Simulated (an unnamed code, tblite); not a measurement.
Forces on the cluster Ge2C3 at its PBE-D4/def2-SVP geometry. Total charge 0; singlet.

The xTB rows come from tblite. The restricted singlet is unstable towards broken spin symmetry in Hartree–Fock (as tested in another run); at PBE-D4/def2-TZVP this wasn't settled. Another isomer (singlet) lies 1.99 eV lower at PBE0-D4/def2-TZVP; other spin states weren't run for this one.

GFN1-xTB (tblite), largest force 2.84 eV/Å:

```xyz
5
positions Å, forces eV/Å
Ge   -1.398   -0.862    0.198    1.841    1.035   -0.167
Ge    0.073    1.223   -1.111    0.022   -1.543    1.451
C     0.483   -0.711   -0.590   -0.968    1.876    1.900
C    -0.134    0.615    0.830    0.749   -1.815   -2.052
C     0.976   -0.266    0.673   -1.643    0.448   -1.132
```

GFN2-xTB (tblite), largest force 2.01 eV/Å:

```
Ge 1.174 0.412 0.126
Ge 0.308 -0.816 0.896
C -0.796 1.353 1.261
C 0.414 -1.249 -1.525
C -1.101 0.300 -0.758
```

PBE-D4/def2-TZVP (unnamed code), largest force 0.15 eV/Å:

```
Ge 0.147 0.039 0.027
Ge 0.052 -0.094 0.111
C -0.062 0.039 -0.009
C -0.039 -0.011 -0.062
C -0.098 0.026 -0.067
```

Wall-clock times with 5 atoms in the input: PBE-D4/def2-TZVP single point in the unnamed code, 1.9 s on 4 threads, on Arm Neoverse V2. The times give a sense of scale. The hosts were shared with other jobs. The unnamed code was a development build.
